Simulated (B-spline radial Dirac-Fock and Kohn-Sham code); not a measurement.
These are calculated numbers from a B-spline atomic structure program; the model is Dirac-Fock (average of configuration) total-energy differences with a finite nucleus, the Breit interaction including its frequency dependence, and self-energy and vacuum-polarisation corrections. Free neutral atoms.

Task: Order these X-ray lines by photon energy, lowest first.
A. Rn Kα2
B. Lu Kα2
C. Hf Kα1
D. Os Kβ2'
E. Re Kβ1
F. Po Kβ2''

Result: B (52960.1 eV), C (55779.8 eV), E (69300.1 eV), D (73392.3 eV), A (81061.5 eV), F (92235.9 eV).
